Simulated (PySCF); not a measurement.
Compound: C4H7FO2S.
Cartesian coordinates in Å at the GFN2-xTB level; atoms count from 1:
```
atom  x, y, z in Å
O1    -1.0966    1.8883    1.3868
S2    -0.7171    1.2886    0.1448
O3    -1.0107    2.0025   -1.0665
C4    -1.3454   -0.4278    0.0050
C5    -0.1001   -1.2740    0.1670
C6     1.0575   -0.5262   -0.5072
C7     1.0935    0.8525    0.1052
F8     1.5742    0.8215    1.3789
H9    -1.7892   -0.5116   -0.9822
H10   -2.0879   -0.5845    0.7787
H11   -0.2264   -2.2634   -0.2735
H12    0.1296   -1.3953    1.2274
H13    2.0020   -1.0502   -0.3543
H14    0.8719   -0.4229   -1.5769
H15    1.6402    1.6104   -0.4551
```

Computed with PySCF 2.14.0, density-fitted response routines, TDDFT wB97X-D/def2-SVPD, vertical, gas phase, core orbitals frozen in the response.

Ground-to-excited transition dipoles (e·a0, same axes as the geometry; the sign carries no meaning), for the states with f of 0.002 or more among the lowest 8:

```tsv
state	E (hartree)	μx	μy	μz
S1	0.2778	0.296	0.013	-0.025
S3	0.3079	0.194	0.146	-0.008
S4	0.3102	-0.003	-0.139	0.080
S5	0.3186	-0.057	-0.055	-0.222
S6	0.3203	0.290	-0.066	-0.018
S7	0.3244	0.545	0.575	-0.039
S8	0.3276	-0.388	-0.028	-0.088
```

Task: Work out the oscillator strengths.

Result: f = (2/3) ΔE |μ|² with ΔE in hartree (27.2114 eV).

```
state  |μ|² (au)  |μ| (D)      f
   S1      0.088     0.75  0.016
   S3      0.059     0.62  0.012
   S4      0.026     0.41  0.005
   S5      0.055     0.60  0.012
   S6      0.089     0.76  0.019
   S7      0.628     2.01  0.136
   S8      0.159     1.01  0.035
```

Task: What angle do the transition dipoles of S7 and S8 make?

Result: |cos θ| = |μa·μb| / (|μa| |μb|) = 0.71, so θ ≈ 45° (taken between 0 and 90°, since the signs are arbitrary).

Task: What peak molar absorption coefficient would the strongest computed level give as a lone Gaussian band 0.4 eV wide at half height?

Result: ε(max) = 2.175×10⁸ f / FWHM, with the width in cm⁻¹. S7: 2.175×10⁸ × 0.1359 / 3226 ≈ 9200 L mol⁻¹ cm⁻¹.

One conformer stands for the species.

Time and hardware: the TDDFT wB97X-D/def2-SVPD run behind this (15 atoms in its input) needed 81 s of wall time on one thread (processor not recorded).
